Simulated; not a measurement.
Reactions of `CC(C)[TeH]`.

Isolated molecules relaxed with PBE0-D4/def2-TZVP; ΔE leaves out vibrations. CBS: MP2 limit from def2 TZ/QZ plus the TZ coupled-cluster correction, frozen cores. This one scheme is used for every species. Double bonds are as drawn, so ΔE can hold a change between cis and trans. DFT in def2-TZVPP. Triplets are unrestricted, without spin–orbit coupling. Elements past krypton have def2 core potentials. For Br, Ga, Se, Te outer-core shells are correlated without core-valence functions, which leaves a few kJ/mol of doubt a bond. Scalar relativity is left out up to krypton. Each species was taken in one conformer, which may not be the lowest.

| reaction | PBE0-D4 (kJ/mol) | ωB97M-V (kJ/mol) | CCSD(T)/CBS(def2) (kJ/mol) |
| --- | --- | --- | --- |
| `CC(C)[TeH]` + `N[SiH](O)Br` → `CO[SiH](N)Br` + `CC[TeH]` | 59 | 58 | 64 |
| `CC(C)[TeH]` + `[OH][GaH][SH]` → `C[O][GaH][SH]` + `CC[TeH]` | 62 | 62 | 68 |
| `CC(C)[TeH]` → `[CH2]` (triplet) + `CC[TeH]` | 437 | 442 | 443 |
| `CC(C)[TeH]` + `O[SiH3]` → `CC(C)O[SiH3]` + H₂Te | 31 | 27 | 41 |
| `CC(C)[TeH]` + `[SiH3]C(Cl)Cl` → `[SiH3]C(Cl)(Cl)[TeH]` + `CCC` | 9 | 9 | 8 |
| `CC(C)[TeH]` + `C/C=N/C` → `C/C=N\C[TeH]` + `CCC` | 10 | 11 | 13 |
| `CC(C)[TeH]` + H₂ → H₂Te + `CCC` | -56 | -57 | -45 |
| `CC(C)[TeH]` + H–F → `CC(F)[TeH]` + CH₄ | 38 | 33 | 49 |
| `CC(C)[TeH]` + `[CH3][AlH][CH3]` → `[CH3][Al]([CH3])[TeH]` + `CCC` | -171 | -165 | -163 |
| `CC(C)[TeH]` + H₂Se → `CC([SeH])[TeH]` + CH₄ | 1 | 2 | -1 |

Largest T1 diagnostic: 0.014, for `C[O][GaH][SH]`.

Wall-clock times of runs on species here (2 to 15 atoms): PBE0-D4/def2-TZVPP single point (23 runs), 0.05 to 21 s each; PBE0-D4/def2-TZVP vibrational analysis (21 runs), 0.15 s to 4.6 min each. They ran on 2 to 4 threads of various AMD EPYC, Arm Neoverse and Intel Xeon processors (where recorded). Some hosts were shared, and the program was a development build.
